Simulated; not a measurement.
The numbers below are computed, except where a source is named.
All-electron atom: At16+ in [Xe] 4f14 6s1 (not the ground configuration).

Code: a radial shooting solver on a logarithmic mesh with Libxc functionals. Model: scalar-relativistic Kohn-Sham, BLYP, spin-polarised, spherical densities, point nucleus; open shells are filled with parallel spins first (spin-orbit coupling, left out, can overturn this in heavy ions).

Energy parts (eV):
| part | energy |
|---|---|
| total | -619962.25 |
| kinetic | 709179.04 |
| electron-nucleus | -1530999.88 |
| Hartree | 212732.46 |
| exchange-correlation | -10873.87 |

Orbitals (lengths in bohr, moments of r in powers of bohr; r(90%) holds 90 % of the orbital's charge):
orbital,occ.,eigenvalue (eV),<1/r>,r(90%),<r^2>
1s up,1,-96293.36,107.4,0.0281,0.0003247
1s down,1,-96293.26,107.4,0.0281,0.0003247
2s up,1,-17735.21,25.25,0.100,0.004904
2s down,1,-17735.15,25.25,0.100,0.004904
2p up,3,-15129.68,21.86,0.0961,0.004235
2p down,3,-15129.62,21.86,0.0961,0.004235
3s up,1,-4577.690,9.351,0.243,0.03146
3s down,1,-4577.624,9.351,0.243,0.03145
3p up,3,-3838.681,8.378,0.252,0.03290
3p down,3,-3838.615,8.378,0.252,0.03290
3d up,5,-3121.823,7.840,0.236,0.02726
3d down,5,-3121.758,7.840,0.236,0.02726
4s up,1,-1326.770,4.054,0.519,0.1481
4s down,1,-1326.665,4.054,0.518,0.1481
4p up,3,-1084.134,3.626,0.560,0.1701
4p down,3,-1084.019,3.626,0.560,0.1701
4d up,5,-814.7179,3.274,0.599,0.1877
4d down,5,-814.5882,3.275,0.599,0.1876
4f up,7,-519.7179,2.921,0.641,0.1979
4f down,7,-519.5774,2.921,0.641,0.1978
5s up,1,-493.4249,1.841,1.05,0.6291
5s down,1,-493.0638,1.842,1.05,0.6280
5p up,3,-416.2023,1.638,1.16,0.7619
5p down,3,-415.7210,1.641,1.16,0.7593
6s up,1,-254.8183,1.003,1.88,2.050
6s down,0,-253.1127,1.001,1.88,2.057

The highest occupied level is 6s up at -254.82 eV. Summed over all electrons, <r^2> = 14.40 bohr^2, which gives a Langevin (diamagnetic) susceptibility term of -11.4 x 10^-6 cm^3/mol.

Run time: the run behind this needed 0.49 s (wall time) on one thread (processor not recorded).
